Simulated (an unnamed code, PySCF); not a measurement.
B3LYP/LANL2DZ with its ECPs against CCSD(T) for CuI. Each level is taken at its own relaxed geometries (PySCF for B3LYP/LANL2DZ with its ECPs; the unnamed code for the rest; where no basis is named, def2-TZVP with def2 ECPs; correlated levels with the program's default frozen cores; DFT functionals carry a dispersion term only where D3 is named; B3LYP without a tag has the VWN-RPA local term).

The structure compared is the lowest at CCSD(T) among those that both levels reach and that pass the checks made (modes over 15 cm⁻¹, clear bonding, no singlet with degenerate open orbitals and, where defined, T1 under 0.022 for singlets or 0.03 for open shells and <S²> within 0.1 of the pure value). Its geometry at B3LYP/LANL2DZ with its ECPs:

```xyz
2

Cu    -0.8235    -0.5838    -0.6838
I      0.8230     0.5835     0.6843
```
Charge 0, spin multiplicity 1.

```
quantity                            B3LYP/LANL2DZ with its ECPs  r2SCANh  CAM-B3LYP    MP2  CCSD(T)
----------------------------------  ---------------------------  -------  ---------  -----  -------
mean I–Cu bond of the singlet (Å)                         2.438    2.357      2.376  2.360      ___
highest mode of the singlet (cm⁻¹)                          240      260        257    259      ___
```

Q: Estimate the withheld CCSD(T) values from the levels shown.

A: 
- mean I–Cu bond of the singlet (Å), CCSD(T): 2.401
- highest mode of the singlet (cm⁻¹), CCSD(T): 245

B3LYP/LANL2DZ with its ECPs − CCSD(T): mean I–Cu bond of the singlet (Å) +0.038; highest mode of the singlet (cm⁻¹) -4.

Singlets are restricted at B3LYP/LANL2DZ with its ECPs, MP2, CCSD(T). Singlets are unrestricted at r2SCANh, CAM-B3LYP. CCSD(T) started from a stationary point reached with r2SCANh/def2-TZVP with def2 ECPs; MP2 started from a stationary point reached with r2SCANh/def2-TZVP with def2 ECPs. Multiplicity 3 is left out (unconverged or unlike at the two levels, or too high above the lowest end found). Multiplicity 5 is left out (unconverged or unlike at the two levels, or too high above the lowest end found). 

CCSD(T) is a level with limits of its own, so these are differences from it and not errors. Atoms up to krypton are treated without relativity. Differences are taken before rounding.
Like structures have the same bonds, angles within 12° and torsions within 30°; open shells and d-metal species must also agree within 0.045 Å and 12 % in the top mode, and such a diatomic may not be both longer by over 0.015 Å and stiffer by over 3 % at one level, to screen out the grossest mismatches of electronic state.
Spin–orbit coupling is left out, which matters for heavy atoms.
CCSD(T): Frozen orbitals beyond the core potentials: 9.
Bonds are judged by distance (1.2 times the sum of covalent radii, 1.32 for bridging hydrogen, 1.5 where pieces are held stiffly; atoms across a flat four-ring of two O, N, S or halogen bridges, and doubly bridged s-block atoms, are not joined).
